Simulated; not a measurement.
`[CH3][In]([CH3])[F]` + `OC[NH][GeH3]` → `[CH3][In]([F])[GeH3]` + `CNCO`  (formal exchange of groups at the In–C bond)

Gas-phase electronic energies from the program, PBE0-D4/def2-TZVP geometries. CCSD(T)/CBS adds triple-zeta CCSD(T) − MP2 to the extrapolated MP2 energy (def2 sets, frozen cores). DFT in def2-TZVPP. def2 core potentials past Kr. For Ge, In outer-core shells are correlated without core-valence functions, which leaves a few kJ/mol of doubt a bond. Scalar relativity is left out up to krypton. Each species was taken in one conformer, which may not be the lowest.

CCSD(T)/CBS gives +1.3 kcal/mol.

**Question.** Another level gave -2.6 kcal/mol. Which?
A. PBE/def2-TZVPP
B. ωB97X-V/def2-TZVPP
C. MP2/def2-TZVPP
D. HF/def2-TZVPP

**Answer.** A. PBE -2.6, MP2/def2-TZVPP 3.6, HF/def2-TZVPP -0.9, ωB97X-V 0.3 kcal/mol.

Largest T1 diagnostic among the species: 0.014.

In def2-TZVPP, CCSD(T) changes the Hartree–Fock value by +2.8 kcal/mol (the triples alone add +0.5 kcal/mol) and MP2 changes it by +4.5 kcal/mol. The D4 term adds +0.9 kcal/mol with B3LYP and +0.4 kcal/mol with PBE0; it sums over pairs of atoms, weighted by their polarisabilities, and B3LYP, whose exchange is more repulsive, gets the larger term.

B3LYP here is the variant with VWN-RPA as its local correlation; programs differ in this.

CCSD(T)/CBS has its own doubt, a few kJ/mol and more with outer-core shells, so smaller differences from it don't rank the levels.

Wall times of runs on species here (10 to 11 atoms): PBE0-D4/def2-TZVPP single point (4 runs), 2.2 to 3.5 s each; wB97X-V/def2-TZVPP single point (4 runs), 6 to 9.5 s each; PBE0-D4/def2-TZVP vibrational analysis (3 runs), 1.7 to 2.6 min each; CCSD(T)/def2-TZVPP single point (4 runs), 2.2 to 4.6 min each. They ran on 2 to 4 threads of Arm Neoverse V1 or Arm Neoverse V2 (where recorded). Some hosts were shared, so the times are rough. The program was a development build.
